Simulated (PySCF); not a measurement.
Geometry:
```tsv
atom	x (Å)	y (Å)	z (Å)
C1	-3.049	-0.591	0.215
C2	-2.016	0.392	-0.324
C3	-2.056	1.713	0.439
O4	-0.718	-0.123	-0.217
Si5	-0.033	-1.442	-0.866
Si6	2.098	-0.919	-0.161
Si7	2.131	-0.160	2.043
Si8	3.209	0.529	-1.611
H9	-3.035	-1.505	-0.372
H10	-4.042	-0.155	0.167
H11	-2.816	-0.837	1.249
H12	-2.225	0.577	-1.389
H13	-1.851	1.532	1.491
H14	-1.297	2.387	0.049
H15	-3.032	2.180	0.338
H16	-0.665	-2.678	-0.371
H17	-0.304	-1.486	-2.315
H18	2.854	-2.198	-0.206
H19	1.654	1.223	2.144
H20	3.468	-0.163	2.648
H21	1.286	-0.942	2.953
H22	4.633	0.695	-1.304
H23	3.156	0.113	-3.017
H24	2.638	1.881	-1.576
```

Computed data (PySCF 2.14): coordinates at the GFN2-xTB level, shielding tensors at PBE0/pcSseg-1 (GIAO). Rapidly exchanging positions averaged, non-relativistic, single conformer, no solvent model.

Q: Predict the 2D correlation tables (HSQC, COSY, HMBC).

A: 

HSQC (one-bond C–H):
```csv
δH,δC
3.90 (H12),71.0 (C2)
1.22 (H9/H10/H11/H13/H14/H15),26.3 (C1/C3)
```

COSY cross peaks (H two or three bonds apart, from the bond graph; peaks can be absent where the dihedral angle is near 90°):
```csv
δH,δH
5.50 (H16/H17),3.03 (H18)
3.90 (H12),1.22 (H9/H10/H11/H13/H14/H15)
3.64 (H19/H20/H21/H22/H23/H24),3.03 (H18)
```

HMBC (two and three bonds, from the bond graph):
```csv
δH,δC
5.50 (H16/H17),71.0 (C2)
3.90 (H12),26.3 (C1/C3)
1.22 (H9/H10/H11/H13/H14/H15),"71.0 (C2), 26.3 (C1/C3)"
```

Shifts are taken against calculated references (same method and geometry level): TMS for 1H, 13C.

Short H···H contacts in this conformer between protons four or more bonds apart (candidates for NOE cross peaks, intensity ∝ r⁻⁶): H9···H16 2.64 Å.

Shifts are as computed. Against solution values, carbons near 30 ppm lie about +3 ppm off and those near 130 ppm about +5 ppm. Of 1211 compounds with measured shifts, 218 miss one by over three times the rms of a fit or turn the order of signals round; such compounds aren't used in these exercises.

The PBE0/pcSseg-1 NMR shielding run behind this (24 atoms in its input) took 75 s (wall time) on one thread (processor not recorded).
